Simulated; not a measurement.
Reactions of C$_{2}$H$_{5}$NOSn (`[CH3][SnH2][N]=C=O`).

Program: an electronic-structure code. Geometries: PBE0-D4/def2-TZVP. ΔE: electronic, gas phase. CBS: MP2 limit from def2 TZ/QZ plus the TZ coupled-cluster correction, frozen cores. This one scheme is used for every species. Functionals use def2-TZVPP. Elements past krypton have def2 core potentials. For Ge, Se, Sn outer-core shells are correlated without core-valence functions, which leaves a few kJ/mol of doubt a bond. Scalar relativity is left out up to krypton. Each species was taken in one conformer, which may not be the lowest.

| reaction | ωB97M-V (kJ/mol) | PBE0-D4 (kJ/mol) | CCSD(T)/CBS(def2) (kJ/mol) |
| --- | --- | --- | --- |
| `[CH3][SnH2][N]=C=O` + `O[SiH2][SnH2][Cl]` → `[CH3][SnH2][SiH2]O` + `O=C=[N][SnH2][Cl]` | 21 | 20 | 20 |
| `[CH3][SnH2][N]=C=O` + `O[SiH](S)Cl` → `O=C=[N][SnH2][Cl]` + `C[SiH](O)S` | -6 | -7 | -3 |
| `[CH3][SnH2][N]=C=O` + H₂Se → `[CH3][SnH2][SeH]` + `N=C=O` | -27 | -34 | -28 |
| `[CH3][SnH2][N]=C=O` + `[OH][GeH2][OH]` → `C[O][GeH2][OH]` + `O=C=[N][SnH3]` | 89 | 88 | 98 |
| `[CH3][SnH2][N]=C=O` + `C[S][SnH]([F])[F]` → `C[S][SnH2][CH3]` + `O=C=[N][SnH]([F])[F]` | 20 | 20 | 18 |
| `[CH3][SnH2][N]=C=O` + `C[SiH3]` → `[CH3][SnH2][CH2][SiH3]` + `N=C=O` | 67 | 63 | 65 |
| `[CH3][SnH2][N]=C=O` + `CB[SiH2]S` → `CB[SiH2]SC` + `O=C=[N][SnH3]` | 45 | 42 | 51 |
| `[CH3][SnH2][N]=C=O` + `NBF` → `O=C=[N][SnH2][F]` + `CBN` | 66 | 66 | 67 |
| `[CH3][SnH2][N]=C=O` + H₂ → `[CH3][SnH3]` + `N=C=O` | 32 | 29 | 42 |
| `[CH3][SnH2][N]=C=O` + `[Cl][GeH]([Cl])[SeH]` → `[CH3][SnH2][SeH]` + `O=C=[N][GeH]([Cl])[Cl]` | -13 | -14 | -15 |

Largest T1 diagnostic: 0.018, for `N=C=O`.

Wall times of runs on species here (2 to 14 atoms): PBE0-D4/def2-TZVPP single point (26 runs), 0.05 to 4.8 s each on 2 to 4 threads, plus one NVIDIA H100 GPU for one of the runs; PBE0-D4/def2-TZVP vibrational analysis (23 runs), 0.15 s to 4.3 min each on 2 to 4 threads, plus one NVIDIA H100 GPU for 3 of the runs. They ran on various AMD EPYC and Arm Neoverse processors (where recorded). Some hosts and some GPUs were shared with other jobs. The program was a development build.
